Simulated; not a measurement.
Compare A (`O[CH]1[SiH2][GeH2]1`) with its isomer B (`C1[O][GeH2][SiH2]1`).

Calculated with an electronic-structure code (gas phase, PBE0-D4/def2-TZVP geometries, no zero-point term in ΔE). CCSD(T)/CBS is the MP2 limit (def2-TZVPP, def2-QZVPP) plus CCSD(T) − MP2 in def2-TZVPP, frozen cores. DFT in def2-TZVPP. B3LYP here is the variant with VWN-RPA as its local correlation; programs differ in this. For Ge outer-core shells are correlated without core-valence functions, which leaves a few kJ/mol of doubt a bond. Scalar relativity is left out up to krypton. Each species was taken in one conformer, which may not be the lowest.

(1) Which is lower in electronic energy at CCSD(T)/CBS, and by how much? (Estimate.)

(2) Give E(B) − E(A) in kJ/mol with B3LYP-D4, PBE-D4, r2SCAN-D4, HF/def2-TZVPP, ωB97M-V, B2PLYP, MP2/def2-TZVPP. (Estimate.)

Largest T1 diagnostic: 0.013.

Answers

(1) Computed: B, by 116.5 kJ/mol.

(2) Computed: B3LYP-D4 -121.3, PBE-D4 -109.1, r2SCAN-D4 -115.3, HF/def2-TZVPP -141.2, ωB97M-V -121.4, B2PLYP -123.4, MP2/def2-TZVPP -122.1. None reverses the order clearly.

From PBE to PBE0 (25 % exact exchange), in def2-TZVPP and without D4, E(B) − E(A) moves by −5.2 kJ/mol. In def2-TZVPP, CCSD(T) changes the Hartree–Fock value by +19.9 kJ/mol (the triples alone add +2.5 kJ/mol) and MP2 changes it by +19.1 kJ/mol.

Wall times of runs on species here (10 atoms): PBE-D4/def2-TZVPP single point (2 runs), 1.3 to 2.6 s each; B3LYP-D4/def2-TZVPP single point (2 runs), 2.5 to 4.9 s each; MP2/def2-QZVPP single point (2 runs), 13 to 23 s each; CCSD(T)/def2-TZVPP single point (2 runs), 32 s to 2.4 min each. They ran on 4 threads of Arm Neoverse V1 or Intel Xeon 6975P-C. The hosts were shared, and the program was a development build.
